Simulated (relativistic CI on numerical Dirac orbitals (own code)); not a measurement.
# Slater and spin-orbit integrals, Og⁵⁸⁺

Method of calculation: Dirac-Coulomb-Breit CI, orbitals from a KLI potential per configuration, a model potential for QED, unscaled Slater integrals (own radial code, finite nucleus).

Slater integrals F^k, G^k are unscaled and averaged over j, outside the closed core [Kr]; ζ comes from projecting the Hamiltonian with its Breit term on Σ l·s of the shell.

- 4d¹⁰4f¹³5s: ζ(4f) = 116710, G^3(4f,5s) = 75202 cm⁻¹; <r>(4f) = 0.2216, <r^2>(4f) = 0.05588, <r>(5s) = 0.3742, <r^2>(5s) = 0.1568 (bohr units).
- 4d¹⁰4f¹²5s²: F^2(4f,4f) = 480910, F^4(4f,4f) = 315080, F^6(4f,4f) = 230960, ζ(4f) = 117960 cm⁻¹; <r>(4f) = 0.2207, <r^2>(4f) = 0.05541 (bohr units).
- 4d¹⁰4f¹³5p: ζ(4f) = 116920, F^2(4f,5p) = 201520, G^2(4f,5p) = 59995, G^4(4f,5p) = 57408, ζ(5p) = 2.2044e+06 cm⁻¹; <r>(4f) = 0.2215, <r^2>(4f) = 0.05582, <r>(5p) = 0.4129, <r^2>(5p) = 0.1923 (bohr units).

Averages of the first 10 configurations, taken without configuration mixing, which lowers the lowest level and can move excited configurations by several eV; other configurations of the list can lie among them:

| Configuration | Parity | States | Average energy above the lowest level (eV) |
| --- | --- | --- | --- |
| 4d¹⁰4f¹⁴ | even | 1 | 0.2 |
| 4d¹⁰4f¹³5s | odd | 28 | 476.6 |
| 4d¹⁰4f¹²5s² | even | 91 | 970.8 |
| 4d¹⁰4f¹³5p | even | 84 | 876.4 |
| 4d¹⁰4f¹²5s5p | odd | 1092 | 1366.1 |
| 4d⁹4f¹⁴5s | even | 20 | 1106.6 |
| 4d⁹4f¹³5s² | odd | 140 | 1596.1 |
| 4d¹⁰4f¹³5d | odd | 140 | 1243.7 |
| 4d¹⁰4f¹²5s5d | even | 1820 | 1737.8 |
| 4d¹⁰4f¹²5p² | even | 1365 | 1772.1 |

The run behind this took 2.1 s of wall time on one thread (processor not recorded).
